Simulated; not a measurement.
Reactions of C₂H₉NOSi (`C[SiH2]OCN`).

Program: an electronic-structure code. Geometries: PBE0-D4/def2-TZVP. ΔE: electronic, gas phase. CCSD(T)/CBS adds triple-zeta CCSD(T) − MP2 to the extrapolated MP2 energy (def2 sets, frozen cores). This one scheme is used for every species. Functionals use def2-TZVPP. B3LYP here is the variant with VWN-RPA as its local correlation; programs differ in this. Elements past krypton have def2 core potentials. For Ga, Sb outer-core shells are correlated without core-valence functions, which leaves a few kJ/mol of doubt a bond. Scalar relativity is left out up to krypton. One conformer a species, not always the lowest.

```tsv
reaction	r2SCAN-D4 (kJ/mol)	PBE0-D4 (kJ/mol)	HF/CBS(def2) (kJ/mol)	B3LYP-D4 (kJ/mol)
`C[SiH2]OCN` + H₂ → `NCO[SiH3]` + CH₄	-37	-38	-60	-41
`C[SiH2]OCN` + `C#[C][GaH2]` → `NCO[SiH3]` + `C#[C][GaH][CH3]`	-5	-5	-4	-7
`C[SiH2]OCN` → `C[SiH2]C(N)O`	99	93	125	101
`C[SiH2]OCN` → `CO[SiH2]CN`	42	38	39	36
`C[SiH2]OCN` → `COCN[SiH3]`	115	112	114	109
`C[SiH2]OCN` + `C[CH](S)[SbH2]` → `C[SiH2]C(C)S` + `NC[O][SbH2]`	48	47	68	49
`C[SiH2]OCN` + H–F → `NCO[SiH2]F` + CH₄	-181	-168	-198	-181
`C[SiH2]OCN` + `[AlH3]` → `NCO[SiH2][AlH2]` + CH₄	-17	-21	0	-15
`C[SiH2]OCN` + `NC[SiH2][SiH3]` → `C[SiH2][SiH2][SiH3]` + `NCOCN`	87	79	108	94
`C[SiH2]OCN` + `NBO` → `NBOCN` + `C[SiH2]O`	-4	-4	-6	-4
```

(1) Give the CCSD(T)/CBS values in the same order. (Estimate.)

Largest T1 diagnostic: 0.014, for `C#[C][GaH2]`.

Answers

(1) Computed: -37, -10, 100, 38, 116, 55, -174, -11, 98, -5 kJ/mol.

Wall-clock times of runs on species here (2 to 15 atoms): PBE0-D4/def2-TZVPP single point (22 runs), 0.05 to 4.4 s each on 2 to 4 threads, plus one NVIDIA H100 GPU for one of the runs; PBE0-D4/def2-TZVP vibrational analysis (18 runs), 0.15 s to 3.3 min each on 2 to 4 threads. They ran on various AMD EPYC, Arm Neoverse and Intel Xeon processors (where recorded). Some hosts and some GPUs were shared, and the program was a development build.
